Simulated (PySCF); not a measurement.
A side-by-side comparison of computed properties.

First species: C5H4F5P.
InChI=1S/C5H4F5P/c1-3-11(2)5(9,10)4(6,7)8/h1H,2H3

Second species: C8H9N.
SMILES: `[H]/N=C/[C@@H]1[C@H]2[C@H](C)[C@@]21C#C`

Levels: PBE0/pcSseg-1 for dipole moment, HOMO energy, LUMO energy and HOMO–LUMO gap; GFN2-xTB for rotational constant A and rotational constant C. Geometries: GFN2-xTB. Each species is one conformer at its optimised geometry, gas phase, non-relativistic unless stated. Electronic properties by PySCF.

Dipoles, sizes and rotational constants follow the conformer. The torsions of the flexible species, by atom-mapped SMILES:
- `[CH:1]#[C:2][P:3]([CH3:4])[C:5]([F:6])([F:7])[C:8]([F:9])([F:10])[F:11]`: C2–P3–C5–F6 -46°, P3–C5–C8–F9 -70°
- `[H]/[N:2]=[CH:3]/[C@@H:4]1[C@H:5]2[C@H:6]([CH3:7])[C@:8]12[C:9]#[CH:10]`: N2–C3–C4–C5 -147°

Values for the first species:

- Dipole moment: 2.44 D
- HOMO energy: -7.64 eV
- LUMO energy: -0.65 eV
- HOMO–LUMO gap: 6.99 eV
- Rotational constant A: 1.357 GHz
- Rotational constant C: 0.705 GHz

(1) Estimate the same properties for the second species, and the change in each.

Results:

(1) 
| property | first | second | second less first |
| --- | --- | --- | --- |
| dipole moment | 2.44 D | 2.30 D | -0.14 D |
| HOMO energy | -7.64 eV | -6.91 eV | +0.73 eV |
| LUMO energy | -0.65 eV | -0.41 eV | +0.24 eV |
| HOMO–LUMO gap | 6.99 eV | 6.50 eV | -0.49 eV |
| rotational constant A | 1.357 GHz | 2.535 GHz | +1.178 GHz |
| rotational constant C | 0.705 GHz | 0.888 GHz | +0.183 GHz |

On the first: The dipole equals about 8.1 × 10⁻³⁰ C·m (1 D = 3.33564 × 10⁻³⁰ C·m).

On the second: A dipole of 2.30 D is allowed in C1, and pure rotational transitions are dipole-allowed. In atomic units the dipole is 0.91 e·bohr (1 au = 2.5417 D).

Of two timed runs behind this (PBE0/pcSseg-1 NMR shielding; inputs of 15 to 18 atoms), the shorter took 25 s of wall time and the longer 95 s, on one thread (processor not recorded).
